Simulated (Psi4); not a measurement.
C2H6AuClS, charge +1, doublet, at a GFN2-xTB geometry (such geometries of metal compounds can be far from the true shape) (the multiplicity is a formal guess) (core potentials on Au).

Here is a job for Psi4.
```
memory 2 GB

molecule {
1 2
  Au    0.23980938   -0.44350797   -0.06556171
  Cl    2.43196466   -0.81483368    0.44193089
  C    -1.37899306    2.30414288   -1.20320327
  S    -1.80732456    0.81928023   -0.26419011
  C    -2.10607865    1.53041251    1.37137327
  H    -0.56592812    2.84198638   -0.72392865
  H    -2.26303264    2.93677054   -1.25747208
  H    -1.09393932    1.99932227   -2.20596421
  H    -1.25052427    2.11347128    1.70019473
  H    -2.29971917    0.71618792    2.06364664
  H    -2.98757391    2.16574771    1.30809516
}

set basis def2-svp
set reference uks

energy('pbe')
print_variables()
```

**Question.** What does this run give for the <S^2>, nuclear repulsion energy, number of basis functions?

**Answer.** 
| Quantity | Value |
|---|---|
| <S^2> | 0.752 |
| nuclear repulsion energy | 366.4401 Eh |
| number of basis functions | 126 |

These values belong to the state on which the SCF converged, which isn't shown to be the lowest.

**Question.** Roughly what does it cost on one core?

**Answer.** very roughly 12 core-seconds.
